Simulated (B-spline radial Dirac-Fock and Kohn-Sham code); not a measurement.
# Levels of muonic ⁹³Nb

Nucleus: ⁹³Nb, uniformly charged sphere, rms radius 4.324 fm (measured, Angeli and Marinova 2013).

The run's input, task.json:

```json
{"items": [{
  "Z": 41,
  "q": 0,
  "cfg": [[1, 0, 2], [2, 0, 2], [2, 1, 6], [3, 0, 2], [3, 1, 6], [3, 2, 10], [4, 0, 2], [4, 1, 6], [4, 2, 4], [5, 0, 1]],
  "A": 93,
  "rrms": 4.324,
  "do": "muonic",
  "nuclei": [[93, 92.906373, 4.324, "measured", "sphere"]]
}]}
```

Run with: `python xray2_run.py task.json out`

Method: the Dirac equation of a negative muon with reduced mass in the field of a spherical finite nucleus, with the Uehling potential to all orders; nuclear polarisation, deformation, hyperfine structure, self-energy, higher-order vacuum polarisation, relativistic recoil and electron screening are left out. Computed with an atomic code on a B-spline grid.

```tsv
level	binding (keV)	point nucleus, no QED (keV)	vacuum polarisation (keV)	⟨r⟩ (fm)
1s1/2	3810	4834	26.442	11.6
2s1/2	1072	1215	5.201	41.2
2p1/2	1213	1215	6.311	30.2
2p3/2	1190	1187	5.949	31.0
3s1/2	493.4	537.1	1.712	89.6
3p1/2	536.0	537.1	1.932	76.3
3p3/2	529.5	528.8	1.842	77.3
3d3/2	530.3	528.8	1.533	64.7
3d5/2	527.6	526.1	1.502	65.2
4d3/2	297.9	297.3	0.618	129.8
4d5/2	296.8	296.2	0.607	130.4
4f5/2	296.7	296.2	0.485	111.7
4f7/2	296.1	295.6	0.480	112.0
5f5/2	189.8	189.6	0.229	195.7
5f7/2	189.5	189.3	0.227	196.1
5g7/2	189.4	189.3	0.173	171.1
5g9/2	189.3	189.1	0.172	171.4
6g7/2	131.5	131.4	0.092	274.0
6g9/2	131.4	131.3	0.091	274.3
6h9/2	131.4	131.3	0.065	243.1
6h11/2	131.3	131.3	0.065	243.3
```

Question: By how much does the finite nuclear size lower the 1s binding energy?

Answer: By 1050 keV, 21.73 % of the point-nucleus value (point value plus vacuum polarisation less the binding energy). The 1s orbit has ⟨r⟩ = 11.6 fm.
